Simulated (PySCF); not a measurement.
Geometry:
```json
{"atom": "Cu1", "x (Å)": "0.143", "y (Å)": "0.034", "z (Å)": "-2.165"}
{"atom": "N2", "x (Å)": "0.135", "y (Å)": "0.030", "z (Å)": "-0.303"}
{"atom": "C3", "x (Å)": "0.136", "y (Å)": "0.041", "z (Å)": "0.853"}
{"atom": "C4", "x (Å)": "0.138", "y (Å)": "0.057", "z (Å)": "2.300"}
{"atom": "H5", "x (Å)": "1.045", "y (Å)": "0.558", "z (Å)": "2.667"}
{"atom": "H6", "x (Å)": "0.115", "y (Å)": "-0.972", "z (Å)": "2.688"}
{"atom": "H7", "x (Å)": "-0.745", "y (Å)": "0.598", "z (Å)": "2.671"}
{"atom": "S8", "x (Å)": "0.196", "y (Å)": "0.073", "z (Å)": "-4.307"}
{"atom": "H9", "x (Å)": "-1.030", "y (Å)": "-0.487", "z (Å)": "-4.427"}
```

Geometry: PBE0-D3(BJ)/def2-SVP; GIAO shifts from PySCF, gas phase, non-relativistic, averaged over equivalent atoms.

At B3LYP/pcSseg-1 (pcSseg-2 on Cu) (168 basis functions, 16 s wall time on 1 thread of an Arm Neoverse V1, shared host):
| atoms | δ (ppm) |
| --- | --- |
| N2 | 232.8 |
| C3 | 112.1 |
| C4 | 0.9 |
| H5/H6/H7 | 2.18 |
| H9 | -1.81 |
| S8 | -340.7 |

Chemical shifts δ = σref − σ; 15N (263.54 ppm) against NH3; TMS for 13C (179.24 ppm) and 1H (31.38 ppm); 33S (485.41 ppm) vs CS2, all at this level.

Predict the values at PBE0/pcSseg-1 (pcSseg-2 on Cu) on the same geometry.

Results:


```json
{"atoms": "N2", "δ at PBE0/pcSseg-1 (pcSseg-2 on Cu)": "231.4", "change": "-1.4"}
{"atoms": "C3", "δ at PBE0/pcSseg-1 (pcSseg-2 on Cu)": "114.5", "change": "+2.4"}
{"atoms": "C4", "δ at PBE0/pcSseg-1 (pcSseg-2 on Cu)": "1.5", "change": "+0.6"}
{"atoms": "H5/H6/H7", "δ at PBE0/pcSseg-1 (pcSseg-2 on Cu)": "2.20", "change": "+0.02"}
{"atoms": "H9", "δ at PBE0/pcSseg-1 (pcSseg-2 on Cu)": "-1.61", "change": "+0.20"}
{"atoms": "S8", "δ at PBE0/pcSseg-1 (pcSseg-2 on Cu)": "-356.7", "change": "-16.0"}
```

Chemical shifts δ = σref − σ; 15N (σref 265.67) vs NH3; TMS for 13C (σref 184.41) and 1H (σref 31.27); 33S (σref 495.66) vs CS2, all at this level.

The largest change is at S8 (sulfur bonded to Cu, H). Cost: 168 basis functions, 26 s wall time on 1 thread of an Arm Neoverse V1, shared host.

Experimental scales use liquid or dissolved standards, which lie at an offset from isolated NH3 (liquid NH3: subtract about 20 ppm). Unscaled 15N shifts of sp2 nitrogen come out 20 to 40 ppm too high even then.
